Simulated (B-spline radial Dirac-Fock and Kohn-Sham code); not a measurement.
Auger decay of the N5 hole in No

System: neutral nobelium, [Rn] 5f14 7s2.

The run's input, task.json:

```json
{"items": [{
  "Z": 102,
  "q": 0,
  "cfg": [[1, 0, 2], [2, 0, 2], [2, 1, 6], [3, 0, 2], [3, 1, 6], [3, 2, 10], [4, 0, 2], [4, 1, 6], [4, 2, 10], [4, 3, 14], [5, 0, 2], [5, 1, 6], [5, 2, 10], [5, 3, 14], [6, 0, 2], [6, 1, 6], [7, 0, 2]],
  "A": 259,
  "rrms": 5.8989,
  "do": ["binding", "quiet", "decay"],
  "holes": ["K", "L1", "L2", "L3", "M1", "M2", "M3", "M4", "M5", "N1", "N2", "N3", "N4", "N5", "N6", "N7"]
}]}
```

Command: `python xray_run.py task.json out`

Level of theory: a relativistic independent-particle model: LDA orbitals of the hole state, radiative multipoles to third order, Auger rates from the Coulomb interaction with a continuum orbital, Dirac-Fock energies; a B-spline atomic structure program. Kinetic energies are configuration averages from the vacuum level; the two-hole energies are estimated from single-hole states.

| transition | kinetic energy (eV) | width (meV) | share (%) |
| --- | --- | --- | --- |
| N5-N7O2 | 16.70 | 1030 | 14.5 |
| N5-N6O3 | 107.7 | 110 | 1.6 |
| N5-N7O3 | 128.0 | 854 | 12.1 |
| N5-N6O4 | 239.0 | 58.3 | 0.8 |
| N5-N6O5 | 255.4 | 765 | 10.8 |
| N5-N7O4 | 258.8 | 874 | 12.4 |
| N5-O1O3 | 264.1 | 23.1 | 0.3 |
| N5-N7O5 | 275.8 | 1490 | 21.2 |
| N5-O2O3 | 350.2 | 25.3 | 0.4 |
| N5-N7P1 | 363.4 | 178 | 2.5 |
| N5-N7P2 | 392.9 | 155 | 2.2 |
| N5-O1O5 | 408.7 | 96.4 | 1.4 |
| N5-N7P3 | 411.4 | 108 | 1.5 |
| N5-N7O6 | 423.4 | 92.7 | 1.3 |
| N5-N7O7 | 426.2 | 147 | 2.1 |
| N5-O2O5 | 496.4 | 93.9 | 1.3 |
| N5-O1O6 | 555.1 | 25.6 | 0.4 |
| N5-O1O7 | 557.5 | 39.6 | 0.6 |
| N5-O3O5 | 607.4 | 119 | 1.7 |
| N5-O4O5 | 735.7 | 123 | 1.7 |
| N5-O5O5 | 752.4 | 135 | 1.9 |
| N5-O5O6 | 898.3 | 105 | 1.5 |
| N5-O5O7 | 901.8 | 124 | 1.8 |

Coster-Kronig rates are the weakest part of this model and often come out 1.5 to 2.5 times too large. The listed channels hold 96 % of the non-radiative rate. Summed by principal shells, of 7.06 eV in all: NNO 77.2 %, NOO 14.8 %, NNP 6.8 %, NOP 0.9 %, NNQ 0.3 %.

Values without a named source are computed, but for edge energies of neutral atoms, which are taken from tables.
